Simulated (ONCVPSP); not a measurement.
**Which change was made? (Rn, ONCV)**

| Quantity | Value |
| --- | --- |
| Element | radon (Rn) |
| Generator | ONCVPSP 4.0.1 |
| Type | optimised norm-conserving Vanderbilt (ONCV) |
| Functional | PBE |
| Relativity | scalar-relativistic |
| Frozen core | [Xe] 4f14 5d10 |
| Valence charge | 8 |
| Reference configuration | 6s2 6p6 |
| Partial waves | 6s: rc 1.75 bohr, ncon 3, nbas 7, qcut 3 1/bohr, 2 projectors, debl 1 Ha; 6p: rc 1.75 bohr, ncon 4, nbas 7, qcut 3.9 1/bohr, local |
| Local potential | the p channel |
| Core correction | Teter function, fcfact 1.75, rcfact 1.6 |

Cutoffs, loose and tight: the cutoffs (Ha) at which the residual kinetic energy of the hardest occupied pseudo-wave falls to 1 and 0.1 mHa per electron. They do not see the model core or the augmentation charge, which bear on the density cutoff. Test errors are all-electron minus pseudo excitation energies from the reference, over the configurations 6s2 6p5; 6s2 6p4; 6s2 6p3; 6s2 6p5.5; variants that change the core or the reference have their own tests.

The base gives: outcome: generated; cutoff, loose: 42 Ha; cutoff, tight: 75 Ha; bound ghosts: none; GHOST(+) flags above zero: none; largest test error (meV): -247.

After one change the result is: outcome: generated; cutoff, loose: 42 Ha; cutoff, tight: 75 Ha; bound ghosts: none; GHOST(+) flags above zero: none; largest test error (meV): -648. Which change was it?
A. core correction Teter function, fcfact 3, rcfact 1.6
B. core correction Teter function, fcfact 4.7, rcfact 1.6
C. core correction Teter function, fcfact 7.4, rcfact 1.6

C. The others give: core correction Teter function, fcfact 4.7, rcfact 1.6 → outcome: generated; cutoff, loose: 42 Ha; cutoff, tight: 75 Ha; bound ghosts: none; GHOST(+) flags above zero: none; largest test error (meV): -484 | core correction Teter function, fcfact 3, rcfact 1.6 → outcome: generated; cutoff, loose: 42 Ha; cutoff, tight: 75 Ha; bound ghosts: none; GHOST(+) flags above zero: none; largest test error (meV): -356.

Timing: 4 timed runs behind this took 3.1 to 3.2 s of wall time each, on one thread (processor not recorded).
